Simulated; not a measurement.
Gas-phase electronic energies from the program, PBE0-D4/def2-TZVP geometries. CBS: MP2 limit from def2 TZ/QZ plus the TZ coupled-cluster correction, frozen cores. This one scheme is used for every species. DFT in def2-TZVPP. Each species was taken in one conformer, which may not be the lowest.

Reaction (formal exchange of groups at the Al–O bond): `[AlH2][O]C=S` + `[CH3][AlH][SiH3]` → `[CH3][Al]([AlH2])[SiH3]` + `OC=S`

Problem. Is it downhill or uphill in electronic energy at CCSD(T)/CBS, and by how much? (An estimate is asked.)

Solution. The program gave: Uphill: ΔE = +32.3 kcal/mol.

Problem. What do these levels give: PBE-D4, ωB97X-V, B2PLYP, PBE, HF/def2-TZVPP, MP2/def2-TZVPP? (An estimate is asked.)

Solution. The program gave: PBE-D4 26.4, ωB97X-V 32.3, B2PLYP 34.2, PBE 26.3, HF/def2-TZVPP 36.4, MP2/def2-TZVPP 34.9 kcal/mol.

Largest T1 diagnostic among the species: 0.018.

From PBE to PBE0 (25 % exact exchange), in def2-TZVPP and without D4, ΔE moves by +1.5 kcal/mol. In def2-TZVPP, CCSD(T) changes the Hartree–Fock value by −4.4 kcal/mol (the triples alone add −0.6 kcal/mol) and MP2 changes it by −1.6 kcal/mol.

Wall-clock times of runs on species here: PBE0-D4/def2-TZVP vibrational analysis (3 runs), 22 s to 1.8 min each. They ran on 2 threads of AMD EPYC 9R45 or Intel Xeon Platinum 8259CL (where recorded). Some shared hosts; development build.
